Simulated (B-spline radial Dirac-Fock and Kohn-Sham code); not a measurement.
## How the binding energies of Mt¹³⁺ add up

System: the Mt¹³⁺ ion in the configuration [Rn] 5f10 (tabulated as the ground configuration, which this calculation does not bear out); nuclear rms radius 6.0196 fm (A = 277).

The run's input, task.json:

```json
{"items": [{
  "Z": 109,
  "q": 13,
  "cfg": [[1, 0, 2], [2, 0, 2], [2, 1, 6], [3, 0, 2], [3, 1, 6], [3, 2, 10], [4, 0, 2], [4, 1, 6], [4, 2, 10], [4, 3, 14], [5, 0, 2], [5, 1, 6], [5, 2, 10], [5, 3, 10], [6, 0, 2], [6, 1, 6]],
  "A": 277,
  "rrms": 6.0196,
  "do": ["binding"]
}]}
```

Run with: `python xray_run.py task.json out`

These are calculated numbers from a B-spline atomic structure program; the model is Dirac-Fock (average of configuration) total-energy differences with a finite nucleus, the Breit interaction including its frequency dependence, and self-energy and vacuum-polarisation corrections. Electron correlation is not included. Energies are counted from the vacuum level.

All terms are in eV, carry their sign (relaxation lowers the binding energy) and add up to the binding energy; ⟨r⟩ is the mean radius of the orbital in the initial state.

```csv
subshell,−ε (Koopmans),relaxation,Breit,QED,binding energy,⟨r⟩ (bohr)
1s,179053.4,-120.13,-888.68,-477.02,177567.6,0.010
2s,36320.6,-68.91,-122.36,-89.10,36040.2,0.042
2p1/2,35270.1,-76.64,-204.07,-16.24,34973.2,0.033
2p3/2,25968.5,-65.49,-90.58,-13.19,25799.3,0.046
3s,9940.6,-37.91,-26.22,-20.28,9856.2,0.112
3p1/2,9445.9,-40.14,-43.62,-4.30,9357.8,0.104
3p3/2,7194.6,-34.15,-18.17,-3.87,7138.4,0.127
3d3/2,6436.4,-38.61,-17.67,1.19,6381.3,0.108
3d5/2,6040.8,-36.86,-11.80,0.31,5992.4,0.115
4s,3022.3,-17.00,-6.76,-5.70,2992.8,0.241
4p1/2,2783.9,-17.45,-11.31,-1.06,2754.1,0.236
4p3/2,2143.0,-14.40,-3.98,-1.00,2123.6,0.277
4d3/2,1773.2,-15.07,-3.46,0.38,1755.1,0.269
4d5/2,1666.1,-14.28,-1.94,0.15,1650.0,0.281
4f5/2,1181.1,-15.96,-0.63,0.43,1164.9,0.261
4f7/2,1150.3,-15.50,0.06,0.32,1135.2,0.266
5s,958.5,-5.90,-1.80,-1.62,949.2,0.480
5p1/2,851.6,-5.74,-2.95,-0.25,842.6,0.489
5p3/2,671.4,-4.25,-0.87,-0.24,666.0,0.567
5d3/2,511.8,-3.85,-0.63,0.13,507.4,0.602
5d5/2,484.7,-3.51,-0.26,0.07,481.0,0.625
5f,294.6,-2.63,0.16,0.10,292.2,0.723
6s,346.9,-0.95,-0.48,-0.45,345.0,0.946
6p1/2,303.0,-0.91,-0.75,-0.06,301.3,0.991
6p3/2,255.3,-0.54,-0.20,-0.05,254.5,1.143
```

For the deepest level, K (1s), the Breit terms make up -0.500 % of the binding energy, QED -0.269 % and orbital relaxation -0.068 %.

Spin-orbit splittings: 2p 9173.9 eV, 3p 2219.4 eV, 3d 388.9 eV, 4p 630.5 eV, 4d 105.0 eV, 4f 29.72 eV, 5p 176.6 eV, 5d 26.42 eV.

Going to the tabulated ground configuration of the next ion removes an electron from O6,7 (5f), computed at 292.2 eV. NIST lists 289 ± 3 eV as the ionisation energy of this species (theoretical), -3.20 eV from the computed value. Where a p, d or f shell is open in either ion the computed value averages over both j values and all terms, while the table refers to the lowest levels; that difference holds spin-orbit splitting (largest in heavy or highly charged ions), term energies where several electrons share open shells, and correlation, and it can reach 10 % or more.
